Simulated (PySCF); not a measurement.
Rn: ionisation energy

Rn [Rn] (1S) → Rn⁺ [Xe] 4f14 5d10 6s2 6p5 (2P), as a difference of total energies. All numbers are calculated (PySCF 2.14, scalar relativity by spin-free X2C-1e, in x2c-QZVPPall (16s10p9d6f1g, 142 functions)). The calculations carry no spin-orbit coupling.

```tsv
method	ionisation energy (eV)
UHF	10.753
PW91	11.675
revPBE	11.527
```

The reference lies between the lowest fine-structure levels, while these numbers refer to the centres of the terms.

For comparison: 10.748 eV (measured; NIST Atomic Spectra Database, ionization energies).
